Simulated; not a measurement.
Reactions of Cl2Si, SMILES `Cl[Si]Cl`.

Program: an electronic-structure code. Geometries: PBE0-D4/def2-TZVP. ΔE: electronic, gas phase. CCSD(T)/CBS adds triple-zeta CCSD(T) − MP2 to the extrapolated MP2 energy (def2 sets, frozen cores). Small cases extrapolate CCSD(T) itself. DFT in def2-TZVPP. For Br outer-core shells are correlated without core-valence functions, which leaves a few kJ/mol of doubt a bond. Scalar relativity is left out up to krypton. One conformer a species, not always the lowest.

| reaction | MP2/CBS(def2) (eV) | r2SCAN-D4 (eV) | ωB97X-V (eV) | CCSD/CBS(def2) (eV) |
| --- | --- | --- | --- | --- |
| `Cl[Si]Cl` + H₂O → `O[Si]Cl` + HCl | -0.13 | -0.17 | -0.22 | -0.19 |
| `Cl[Si]Cl` + `BrB1C=C1` → `Cl[Si]Br` + `ClB1C=C1` | -0.01 | -0.06 | -0.03 | -0.02 |
| `Cl[Si]Cl` + H–F → `F[Si]Cl` + HCl | -0.37 | -0.44 | -0.50 | -0.47 |
| `Cl[Si]Cl` + H₂S → `S[Si]Cl` + HCl | 0.23 | 0.22 | 0.28 | 0.27 |
| `Cl[Si]Cl` + CH₃SH → `CS[Si]Cl` + HCl | 0.22 | 0.21 | 0.30 | 0.30 |

**Question.** Give the CCSD(T)/CBS values in the same order. (Estimate.)

**Answer.** Computed: -0.16, -0.02, -0.43, 0.25, 0.25 eV.

Largest T1 diagnostic: 0.014, for `S[Si]Cl`.

Extrapolated directly: `Cl[Si]Cl` + H₂O → `O[Si]Cl` + HCl; `Cl[Si]Cl` + H–F → `F[Si]Cl` + HCl; `Cl[Si]Cl` + H₂S → `S[Si]Cl` + HCl; `Cl[Si]Cl` + CH₃SH → `CS[Si]Cl` + HCl.

Wall-clock times of runs on species here (2 to 7 atoms): PBE0-D4/def2-TZVPP single point (13 runs), 0.15 to 2.7 s each; PBE0-D4/def2-TZVP vibrational analysis (13 runs), 0.8 s to 1.7 min each. They ran on 2 to 4 threads of various AMD EPYC, Arm Neoverse and Intel Xeon processors (where recorded). Some hosts were shared, so the times are rough. The program was a development build.
